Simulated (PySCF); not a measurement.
**Excitation energy of Ra by level of theory**

Ra [Rn] 7s2 (1S) → Ra [Rn] 7s1 7p1 (3P), as a difference of total energies. Computed with PySCF 2.14 in aug-cc-pVQZ-X2C, with the spin-free X2C one-electron Hamiltonian (Gaussian nucleus). The calculations carry no spin-orbit coupling.

```
method  excitation energy (eV)  error (eV)
   UHF                   1.096      -0.812
 B3LYP                   1.970      +0.062
M06-2X                   2.085      +0.177
```

Reference: 1.908 eV (measured; NIST levels, between the centres of gravity of the two terms).
